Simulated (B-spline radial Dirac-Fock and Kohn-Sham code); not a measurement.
# Characteristic X-ray lines: Fr⁵²⁺

System: the Fr⁵²⁺ ion, configuration [Ar] 3d10 4s2 4p5.

Input of the calculation (task.json; shells as n, l, electrons):

```json
{"items": [{
  "Z": 87,
  "q": 52,
  "cfg": [[1, 0, 2], [2, 0, 2], [2, 1, 6], [3, 0, 2], [3, 1, 6], [3, 2, 10], [4, 0, 2], [4, 1, 5]],
  "A": 223,
  "rrms": 5.6951,
  "do": ["binding"]
}]}
```

Command: `python xray_run.py task.json out`

Level of theory: multi-electron Dirac-Fock with separately optimised hole states, Breit and Lamb-shift corrections added in first order; an atomic code on a B-spline grid. A line energy is the difference of two single-hole energies; the list is a selection of electric-dipole transitions between resolved j subshells. Electron correlation is not included.

```csv
line,energy (eV),wavelength (Å)
Kβ3,96941.3,0.12790
Kα2,83238.0,0.14895
Lγ5,17259.1,0.71837
Lβ1,14890.9,0.83262
Lβ4,14436.1,0.85885
Lη,13381.8,0.92651
```
